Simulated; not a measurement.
Reactions of C₃H₇AlO₂, SMILES `C[O][Al]1[CH2]C[O]1`.

Isolated molecules relaxed with PBE0-D4/def2-TZVP; ΔE leaves out vibrations. CCSD(T)/CBS is the MP2 limit (def2-TZVPP, def2-QZVPP) plus CCSD(T) − MP2 in def2-TZVPP, frozen cores. This one scheme is used for every species, atoms too. Open shells (•) are unrestricted, without spin–orbit coupling. Spin–orbit coupling would lower the free atoms: a little for Al, C, O. One conformer a species, not always the lowest. Close contacts that the SMILES don't draw, and that count in the energies: O···Al 2.06 Å in `C[CH]([AlH2])OC=O`.

(1) Order these by ΔE at CCSD(T)/CBS, lowest first. (An estimate is asked.)
A. `C[O][Al]1[CH2]C[O]1` → `C[CH]([AlH2])OC=O`
B. `C[O][Al]1[CH2]C[O]1` + SiH₄ → `[SiH3][Al]1[CH2]C[O]1` + CH₃OH
C. `C[O][Al]1[CH2]C[O]1` + HCl → `[Cl][Al]1[CH2]C[O]1` + CH₃OH
D. `C[O][Al]1[CH2]C[O]1` → Al• + 3 C• + 7 H• + 2 O•
E. `C[O][Al]1[CH2]C[O]1` + NH₃ → `[NH2][Al]1[CH2]C[O]1` + CH₃OH

Largest T1 diagnostic: 0.018, for Al•.

Results:

(1) C (-0.32 eV), E (+0.48 eV), B (+1.32 eV), A (+2.55 eV), D (+53.63 eV).

Wall-clock times of runs on species here: CCSD(T)/def2-TZVPP single point (9 runs), 0.25 s to 7.3 min each. They ran on 2 to 4 threads of various AMD EPYC, Arm Neoverse and Intel Xeon processors (where recorded). Some shared hosts; development build.
